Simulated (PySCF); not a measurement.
Job file and geometry (Å, from GFN2-xTB) of an NMR shielding run on `[GaH2][AsH]C1CC1`, C$_{3}$H$_{8}$AsGa, PySCF 2.14.0, density-fitted response routines, GIAO PBE0/pcSseg-1 NMR shielding, non-relativistic, gas phase; density fitting, a coarse starting grid and PySCF grid level 2 are the driver's defaults:

```
$ OMP_NUM_THREADS=1 python probes_run.py task.json out

{"job": {"kind": "nmr", "xc": "PBE0", "basis": "pcSseg-1"}, "charge": 0, "multiplicity": 1}
Ga     2.361413     0.427556    -0.497240
As     0.355360     1.816878    -0.582886
C     -0.708913     0.150590    -0.675252
C     -0.592774    -0.928876     0.362662
C     -1.836369    -0.103221     0.282205
H      2.309646    -1.179956    -0.630640
H      3.919399     0.844448    -0.337901
H      0.382421     1.837289     0.937502
H     -0.873970    -0.187305    -1.696136
H      0.072477    -0.766409     1.207225
H     -0.645049    -1.962200     0.049516
H     -2.737833    -0.573167    -0.085647
H     -2.010195     0.624859     1.065121
```

Q: Write the output of this run.

A: 
```
coarse grid: 50064 points
cycle   1  E = -4278.5920634073  dE = -9.342e-01  |g| = 1.168e+00  |ddm| = 3.445e+00
cycle   2  E = -4278.5421978126  dE =  4.987e-02  |g| = 1.208e+00  |ddm| = 1.162e+00
cycle   3  E = -4278.6837546178  dE = -1.416e-01  |g| = 1.666e-01  |ddm| = 7.981e-01
cycle   4  E = -4278.6873437776  dE = -3.589e-03  |g| = 4.703e-02  |ddm| = 1.469e-01
cycle   5  E = -4278.6877010835  dE = -3.573e-04  |g| = 1.186e-02  |ddm| = 4.583e-02
cycle   6  E = -4278.6877353793  dE = -3.430e-05  |g| = 2.260e-03  |ddm| = 1.264e-02
cycle   7  E = -4278.6877361846  dE = -8.053e-07  |g| = 6.289e-04  |ddm| = 2.665e-03
final grid: 102968 points
cycle   8  E = -4278.6877775850  dE = -1.389e-08  |g| = 8.663e-04  |ddm| = 2.713e-03
cycle   9  E = -4278.6877774624  dE =  1.226e-07  |g| = 1.211e-03  |ddm| = 2.089e-03
cycle  10  E = -4278.6877777392  dE = -2.768e-07  |g| = 7.952e-05  |ddm| = 1.125e-03
cycle  11  E = -4278.6877777406  dE = -1.350e-09  |g| = 1.492e-05  |ddm| = 9.415e-05
cycle  12  E = -4278.6877777406  dE = -3.183e-11  |g| = 3.294e-06  |ddm| = 1.816e-05
converged SCF energy = -4278.6877777406

GIAO shielding tensors (ppm)
atom      isotropic    diamagn.    paramagn.     s11        s22        s33       span
  0 Ga    1023.245    2636.659   -1613.414    627.097    998.918   1443.721    816.624
  1 As    1582.229    2876.057   -1293.828   1323.921   1599.204   1823.561    499.640
  2 C      180.032     252.091     -72.059    154.007    167.123    218.966     64.959
  3 C      166.421     249.657     -83.236    120.464    169.207    209.593     89.129
  4 C      172.192     253.582     -81.390    138.815    173.510    204.252     65.436
  5 H       23.585      27.630      -4.045     19.099     21.285     30.372     11.272
  6 H       23.746      26.527      -2.781     18.318     20.298     32.621     14.303
  7 H       29.644      29.602       0.041     22.929     26.894     39.109     16.180
  8 H       31.085      31.785      -0.699     23.714     27.612     41.929     18.214
  9 H       31.514      31.661      -0.147     26.499     30.342     37.702     11.203
 10 H       30.215      30.760      -0.545     24.667     25.622     40.356     15.689
 11 H       30.647      30.427       0.221     24.623     26.068     41.251     16.629
 12 H       31.086      31.527      -0.441     24.684     29.966     38.609     13.925
```

Relativistic effects, spin–orbit coupling among them, are left out; they matter for As, Ga and for the light atoms bonded to it.

Size and cost of the density-fitted run: 173 basis functions, 47 s wall time on 1 thread of an Arm Neoverse N1, shared host; peak memory 0.75 GiB.
